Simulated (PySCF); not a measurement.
Ranking problems on computed properties.

Species are written as SMILES; each is one conformer at its optimised geometry, gas phase, non-relativistic unless stated. Electronic properties by PySCF.

The conformers computed, where there is a choice (atom-mapped SMILES and torsion angles):
- `[CH:1]#[C:2][C@H:3]([CH2:4][SiH3:5])[Si:6]([F:7])([PH2:8])[PH2:9]`: C2–C3–C4–Si5 -55°, C2–C3–Si6–F7 -89°, H–P8–Si6–C3 21°, H–P8–Si6–C3 -72°, H–P9–Si6–C3 178°, H–P9–Si6–C3 -89°
- `[CH2:1]=[C:2]([CH2:3][F:4])[C@@H:5]([CH3:6])[CH2:7][CH3:8]`: C1–C2–C3–F4 -1°, C1–C2–C5–C6 116°, C2–C5–C7–C8 58°
- `[CH3:1][O:2][CH2:3][CH2:4][C@@:5]([CH3:6])([SiH3:7])[Cl:8]`: C1–O2–C3–C4 -84°, O2–C3–C4–C5 -62°, C3–C4–C5–C6 -80°
- `[CH3:1][CH2:2][CH2:3]/[C:4]([CH3:5])=[CH:6]\[CH2:7][F:8]`: C1–C2–C3–C4 -178°, C2–C3–C4–C5 -88°, C4–C6–C7–F8 172°
- `[CH3:1]/[C:2](=[C:3](/[SiH3:4])[CH:5]=[O:6])[CH:7]([Cl:8])[Cl:9]`: C2–C3–C5–O6 -178°, C1–C2–C7–Cl8 62°
- `[CH3:1][O:2][Si@H:3]([CH2:4][Cl:5])[SiH2:6][CH2:7][Cl:8]`: C1–O2–Si3–C4 71°, O2–Si3–C4–Cl5 -176°, O2–Si3–Si6–C7 -154°, Si3–Si6–C7–Cl8 60°
- `[CH2:1]=[C:2]1[CH2:3][CH:4][C@@H:5]1[C:6](=[O:7])[OH:8]`: C4–C5–C6–O7 -44°, H–O8–C6–C5 180°
- `[CH3:1][CH2:2][CH2:3]/[C:4]([CH3:5])=[CH:6]/[CH2:7][F:8]`: C1–C2–C3–C4 -179°, C2–C3–C4–C5 74°, C4–C6–C7–F8 180°

The conformers of `C[C@@H]1[C@H](C)CC[C@@H]1F` aren't listed.

Task: Rank by HOMO–LUMO gap, highest first (PBE0/pcSseg-1 at GFN2-xTB geometries).
A. `C(=C(/[SiH3])C=O)(/C(Cl)Cl)C`
B. `C=C(CF)[C@@H](C)CC`
C. `C#C[C@H](C[SiH3])[Si](F)(P)P`
D. `CCC/C(C)=C\CF`
E. `COCC[C@@](C)([SiH3])Cl`

Result: E (8.18 eV), B (7.74 eV), D (7.37 eV), C (6.80 eV), A (5.33 eV).

Task: By how much do the two ends of that ranking differ?

Result: By 2.85 eV, between `COCC[C@@](C)([SiH3])Cl` and `C/C(=C(/[SiH3])C=O)C(Cl)Cl`.

Task: Rank by dipole moment, lowest first (PBE0/pcSseg-1 at GFN2-xTB geometries).
A. `CO[Si@H](CCl)[SiH2]CCl`
B. `C/C(=C(/[SiH3])C=O)C(Cl)Cl`
C. `CCC/C(C)=C\CF`
D. `C=C(CF)[C@@H](C)CC`

Result: B (1.65 D), D (2.06 D), C (2.41 D), A (3.39 D).

Task: By how much do the two ends of that ranking differ?

Result: By 1.74 D, between `CO[Si@H](CCl)[SiH2]CCl` and `C/C(=C(/[SiH3])C=O)C(Cl)Cl`.

Task: Rank by HOMO energy, lowest first (PBE0/pcSseg-1 at GFN2-xTB geometries).
A. `CCC/C(C)=C\CF`
B. `C=C(CF)[C@@H](C)CC`
C. `COCC[C@@](C)([SiH3])Cl`
D. `C([C@@H]([Si](P)(F)P)C[SiH3])#C`
E. `C[C@@H]1[C@H](C)CC[C@@H]1F`
F. `C/C(=C(/[SiH3])C=O)C(Cl)Cl`

Result: E (-8.50 eV), F (-7.93 eV), C (-7.69 eV), D (-7.57 eV), B (-7.33 eV), A (-6.94 eV).

Task: By how much do the two ends of that ranking differ?

Result: By 1.56 eV, between `CCC/C(C)=C\CF` and `C[C@@H]1[C@H](C)CC[C@@H]1F`.

Task: Rank by smallest rotational constant, highest first (GFN2-xTB).
A. `CO[Si@H](CCl)[SiH2]CCl`
B. `C=C(CF)[C@@H](C)CC`
C. `C(C/C(C)=C/CF)C`
D. `CCC/C(C)=C\CF`
E. `C#C[C@H](C[SiH3])[Si](F)(P)P`
F. `C=C1C[CH][C@@H]1C(=O)O` [radical]

Result: F (1.431 GHz), B (1.187 GHz), D (0.800 GHz), C (0.709 GHz), E (0.553 GHz), A (0.474 GHz).

Task: By how much do the two ends of that ranking differ?

Result: By 0.957 GHz, between `C=C1C[CH][C@@H]1C(=O)O` [doublet state] and `CO[Si@H](CCl)[SiH2]CCl`.

Time and hardware: 9 timed runs behind this (inputs of 15 to 21 atoms) took 35 s to 2.1 min of wall time each (median 82 s), on one thread of various Arm Neoverse processors. The hosts were shared, so the times are rough.
